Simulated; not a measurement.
`N/C=C(\F)[SiH3]` + H₂ → `C=C(F)[SiH3]` + NH₃  (hydrogenolysis of a C–N bond)

Calculated with an electronic-structure code (gas phase, PBE0-D4/def2-TZVP geometries, no zero-point term in ΔE). CBS: MP2 limit from def2 TZ/QZ plus the TZ coupled-cluster correction, frozen cores. This one scheme is used for every species. Functionals use def2-TZVPP. B3LYP here is the variant with VWN-RPA as its local correlation; programs differ in this. HSE06 is defined as in plane-wave codes. One conformer a species, not always the lowest.

`N/C=C(\F)[SiH3]`:

Z-matrix (Å, degrees):
```
Si
C 1 1.849
H 1 1.487 2 106.6
H 1 1.488 2 111.4 3 -119.7
H 1 1.488 2 111.9 3 119.8
C 2 1.339 1 126.3 3 -1.2
F 2 1.371 1 117.2 3 179.1
N 6 1.369 2 125.3 1 -176.2
H 6 1.083 2 118.2 1 0.4
H 8 1.007 6 116.0 2 -15.7
H 8 1.004 6 117.1 2 -155.8
```

H₂:

Cartesian coordinates in Å:
```
H -0.025 0.122 -0.352
H 0.025 -0.122 0.352
```

`C=C(F)[SiH3]`:

```xyz
9

C     0.110    0.539   -1.477
C    -0.116   -0.378   -0.550
F    -0.466   -1.628   -0.933
Si   -0.007   -0.144    1.310
H     0.023    0.311   -2.534
H     0.391    1.541   -1.182
H     0.382    1.265    1.562
H    -1.324   -0.436    1.930
H     1.008   -1.070    1.873
```

NH₃:

```xyz
4

N     0.262   -0.069    0.079
H     0.256    0.723   -0.552
H    -0.199   -0.833   -0.399
H    -0.318    0.179    0.872
```

```csv
level,ΔE (kJ/mol),difference from CCSD(T)/CBS
LDA (SPW92),-33.7,28.7
PBE-D4,-44.9,17.5
revPBE-D4,-41.7,20.7
BLYP-D4,-47.8,14.6
r2SCAN-D4,-48.2,14.2
B97M-V,-55.8,6.6
PBE0-D4,-50.7,11.7
B3LYP-D4,-52.6,9.8
r2SCANh-D4,-50.1,12.3
HSE06-D4,-50.7,11.7
BHLYP-D4,-59.2,3.2
CAM-B3LYP-D4,-54.8,7.6
ωB97X-V,-55.3,7.1
B2PLYP,-59.7,2.7
PBE-QIDH,-57.1,5.3
PBE,-49.1,13.3
revPBE,-54.4,8.0
BLYP,-56.7,5.7
r2SCAN,-49.4,13.0
PBE0,-54.2,8.2
B3LYP,-59.1,3.3
r2SCANh,-51.4,11.0
r2SCAN0,-54.0,8.4
HSE06,-54.0,8.4
BHLYP,-63.9,-1.5
CAM-B3LYP,-58.4,4.0
LC-ωPBE,-56.6,5.8
RPA@PBE/def2-TZVPP,-61.4,1.0
HF/def2-SVP,-67.7,-5.3
MP2/def2-SVP,-48.5,13.9
CCSD/def2-SVP,-57.5,4.9
CCSD(T)/def2-SVP,-53.6,8.8
MP2/def2-TZVPP,-59.1,3.3
SCS-MP2/def2-TZVPP,-63.0,-0.6
CCSD/def2-TZVPP,-68.0,-5.6
HF/def2-QZVPP,-76.1,-13.7
MP2/def2-QZVPP,-58.2,4.2
SCS-MP2/def2-QZVPP,-62.4,0.0
MP2/CBS(def2),-57.7,4.7
CCSD/CBS(def2),-66.7,-4.3
CCSD(T)/CBS,-62.4,0
```

Task: What do rigid-rotor, harmonic-oscillator terms from PBE0-D4/def2-TZVP frequencies (298.15 K, 1 bar) make of the CCSD(T)/CBS value? (Best estimate.)

Result: the program gave: ΔZPE = +16.7 kJ/mol, ΔH = -47.8 kJ/mol, ΔS = 35 J/(mol·K), ΔG = -58.1 kJ/mol.

Largest T1 diagnostic among the species: 0.013.

At CCSD(T), def2-SVP lies +8.8 kJ/mol from the extrapolated value and def2-TZVPP −1.3 kJ/mol. The D4 term adds +6.5 kJ/mol with B3LYP and +3.6 kJ/mol with PBE0; it sums over pairs of atoms, weighted by their polarisabilities, and B3LYP, whose exchange is more repulsive, gets the larger term. In def2-TZVPP, CCSD(T) changes the Hartree–Fock value by +12.5 kJ/mol (the triples alone add +4.3 kJ/mol) and MP2 changes it by +17.2 kJ/mol.

CCSD(T)/CBS has its own doubt, a few kJ/mol and more with outer-core shells, so smaller differences from it don't rank the levels.

Wall-clock times of runs on species here (2 to 11 atoms): BLYP-D4/def2-TZVPP single point (4 runs), 0.1 to 1.8 s each; PBE0-D4/def2-TZVPP single point (4 runs), 0.05 to 2.4 s each; LC-wPBE/def2-TZVPP single point (3 runs), 0.75 to 2.1 s each; r2SCAN-D4/def2-TZVPP single point (4 runs), 0.2 to 4.2 s each; PBE0-D4/def2-TZVP relaxation (4 runs), 0.15 to 32 s each; PBE0-D4/def2-TZVP vibrational analysis (4 runs), 0.15 s to 1.9 min each. They ran on 2 to 4 threads of AMD EPYC 7R13 or Arm Neoverse V2 (where recorded). Some hosts were shared, so the times are rough. The program was a development build.
